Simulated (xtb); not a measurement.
xtb input (GFN-FF):

```bash
xtb mol.xyz --gfnff --opt tight --chrg 0 --uhf 0
```
mol.xyz:
```
10

C      2.02915602     0.02006880     0.30279369
C      0.85683085    -0.60306136     0.41035204
B     -0.51277892    -0.02483668    -0.06738725
O     -0.67272563     1.20270359    -0.65903888
O     -1.62676445    -0.79233396     0.11583252
H      2.12424722     1.00863237    -0.13924203
H      2.95862250    -0.41800190     0.64810014
H      0.84744214    -1.59019826     0.86490893
H      0.14155833     1.70189013    -0.76440560
H     -2.42797614    -0.36314070    -0.20564872
```

Output:

```
           -------------------------------------------------
          |                Calculation Setup                |
           -------------------------------------------------

          ==================== Thresholds ====================
          CN  :   150.00000
          rep :   500.00000
          disp:  2500.00000
          HB1 :   250.00000
          HB2 :   450.00000

          Pauling EN used:
          Z : 1  EN :  2.20
          Z : 5  EN :  2.04
          Z : 6  EN :  2.55
          Z : 8  EN :  3.44
          electric field strengths (au): 0.000

           -------------------------------------------------
          |           Force Field Initialization            |
           -------------------------------------------------

          distances ...
          ----------------------------------------
          generating topology and atomic info file ...
          pair mat ...
          computing topology distances matrix with Floyd-Warshall algo ...
          making topology EEQ charges ...
          #fragments for EEQ constrain: 1
          ----------------------------------------
          generating topology and atomic info file ...
          pair mat ...
          computing topology distances matrix with Floyd-Warshall algo ...
          making topology EEQ charges ...
          #fragments for EEQ constrain: 1
          rings ...
          # BATM   42
          # H in HB   5
          doing iterative Hueckel for 1 subsystem(s) ...

  atom   neighbors  erfCN metchar sp-hybrid imet pi  qest     coordinates
    1  C       3    2.78   0.00         2    0    1  -0.044    3.834549    0.037925    0.572197
    2  C       3    2.78   0.00         2    0    1  -0.033    1.619176   -1.139621    0.775453
    3  B       3    2.78   0.01         2    0    1   0.261   -0.969012   -0.046935   -0.127343
    4  O       2    1.92   0.00         3    0    1  -0.436   -1.271267    2.272780   -1.245403
    5  O       2    1.92   0.00         3    0    1  -0.436   -3.074139   -1.497294    0.218892
    6  H       1    0.97   0.00         0    0    0   0.065    4.014245    1.906039   -0.263129
    7  H       1    0.97   0.00         0    0    0   0.065    5.590986   -0.789909    1.224732
    8  H       1    0.97   0.00         0    0    0   0.068    1.601434   -3.005039    1.634441
    9  H       1    0.97   0.00         0    0    0   0.245    0.267506    3.216106   -1.444517
   10  H       1    0.97   0.00         0    0    0   0.245   -4.588210   -0.686236   -0.388620

          #atoms :   10
          #bonds :   9
          #angl  :   11
          #tors  :   15
          #nmol  :   1
          #optfrag :   1
           -------------------------------------------------
          |                   G F N - F F                   |
[...]
================
10
 xtb: 6.7.1
C            2.03611492016798        0.02584283896515        0.30119662529678
C            0.87914395032521       -0.58589214563852        0.40585238437938
B           -0.51275896312973       -0.04552070636836       -0.05782934773225
O           -0.63589013690549        1.20054045805484       -0.65237469905690
O           -1.62706694062757       -0.84269545500291        0.13905013508573
H            2.11379012671149        0.99998886361397       -0.13685742704634
H            2.94498248198327       -0.42469914938318        0.64909618480330
H            0.77863169488482       -1.56095611571391        0.84081835928436
H            0.15579623788832        1.75550545346723       -0.78698315680480
H           -2.41513145129830       -0.38039201199432       -0.19570421820927

 Bond Distances (Angstroems)
 ---------------------------
C1-C2=1.3129         C1-H6=1.0709         C1-H7=1.0724         C2-C1=1.3129         C2-B3=1.5635         C2-H8=1.0724
B3-C2=1.5635         B3-O4=1.3861         B3-O5=1.3842         O4-B3=1.3861         O4-H9=0.9762         O5-B3=1.3842
O5-H10=0.9731        H6-C1=1.0709         H7-C1=1.0724         H8-C2=1.0724         H9-O4=0.9762         H10-O5=0.9731
 C  H  Rav=1.0719 sigma=0.0007  Rmin=1.0709  Rmax=1.0724     3
 C  B  Rav=1.5635 sigma=0.0000  Rmin=1.5635  Rmax=1.5635     1
 C  C  Rav=1.3129 sigma=0.0000  Rmin=1.3129  Rmax=1.3129     1
 O  H  Rav=0.9746 sigma=0.0015  Rmin=0.9731  Rmax=0.9762     2
 O  B  Rav=1.3851 sigma=0.0010  Rmin=1.3842  Rmax=1.3861     2

 selected bond angles (degree)
 --------------------
H6-C1-C2=121.36                H7-C1-C2=121.68                H7-C1-H6=116.96                B3-C2-C1=126.86
H8-C2-C1=122.59                H8-C2-B3=110.55                O4-B3-C2=121.13                O5-B3-C2=118.39
O5-B3-O4=120.48                H9-O4-B3=119.88                H10-O5-B3=109.23

 selected dihedral angles (degree)
 ---------------------------------
B3-C2-C1-H6=  0.00            B3-C2-C1-H7=180.00            H8-C2-C1-H6=180.00            H8-C2-C1-H7=  0.00
O4-B3-C2-C1=  0.00            O4-B3-C2-H8=180.00            O5-B3-C2-C1=180.00            O5-B3-C2-H8=  0.00
H9-O4-B3-C2=  0.00            H9-O4-B3-O5=180.00            H10-O5-B3-C2=180.00           H10-O5-B3-O4=  0.00
           -------------------------------------------------
          |                Final Singlepoint                |
           -------------------------------------------------
         :::::::::::::::::::::::::::::::::::::::::::::::::::::
         ::                     SUMMARY                     ::
         :::::::::::::::::::::::::::::::::::::::::::::::::::::
         :: total energy              -1.469474520773 Eh    ::
         :: gradient norm              0.000206873220 Eh/a0 ::
         ::.................................................::
         :: bond energy               -1.431938160115 Eh    ::
         :: angle energy               0.003078636346 Eh    ::
         :: torsion energy             0.000000000000 Eh    ::
         :: repulsion energy           0.089007031010 Eh    ::
         :: electrostat energy        -0.126193819791 Eh    ::
         :: dispersion energy         -0.003357806886 Eh    ::
         :: HB energy                 -0.000000934838 Eh    ::
         :: XB energy                  0.000000000000 Eh    ::
         :: bonded atm energy         -0.000069466498 Eh    ::
         :: external energy            0.000000000000 Eh    ::
         :: add. restraining           0.000000000000 Eh    ::
         :: total charge               0.000000000000 e     ::
         :::::::::::::::::::::::::::::::::::::::::::::::::::::

           -------------------------------------------------
          |                Property Printout                |
           -------------------------------------------------

molecular dipole:
                 x           y           z       tot (Debye)
 q only:        0.840       0.181       0.045       2.186
           -------------------------------------------------
          |                Geometry Summary                 |
           -------------------------------------------------

      molecular mass/u    :       71.8710134
   center of mass at/Å    :       -0.0435298      -0.0153175       0.0003813
  moments of inertia/u·Å² :        0.5486413E+02   0.1330020E+03   0.1878661E+03
rotational constants/cm⁻¹ :        0.3072614E+00   0.1267472E+00   0.8973215E-01

 * 8 selected distances

     #   Z          #   Z                                           value/Å
     1   6 C        2   6 C                                       1.3129184
     3   5 B        4   8 O                                       1.3861148 (max)
     3   5 B        5   8 O                                       1.3841719
Note: The following floating-point exceptions are signalling: IEEE_UNDERFLOW_FLAG IEEE_DENORMAL
normal termination of xtb
     1   6 C        6   1 H                                       1.0709274
     1   6 C        7   1 H                                       1.0724097
     2   6 C        8   1 H                                       1.0724029
     4   8 O        9   1 H                                       0.9761522
     5   8 O       10   1 H                                       0.9730523 (min)

 * 4 distinct bonds (by element types)

   Z      Z             #   av. dist./Å        max./Å        min./Å
   1 H    6 C           3     1.0719134     1.0724097     1.0709274
   6 C    6 C           1     1.3129184     1.3129184     1.3129184
   1 H    8 O           2     0.9746022     0.9761522     0.9730523
   5 B    8 O           2     1.3851433     1.3861148     1.3841719

optimized geometry written to: xtbopt.xyz

           -------------------------------------------------
          | TOTAL ENERGY               -1.469474520773 Eh   |
          | GRADIENT NORM               0.000206873220 Eh/α |
           -------------------------------------------------
########################################################################
[WARNING] Runtime exception occurred
-1- gfnff_setup: Could not read topology file.
########################################################################

------------------------------------------------------------------------
------------------------------------------------------------------------
 total:
 SCF:
 ANC optimizer:
```
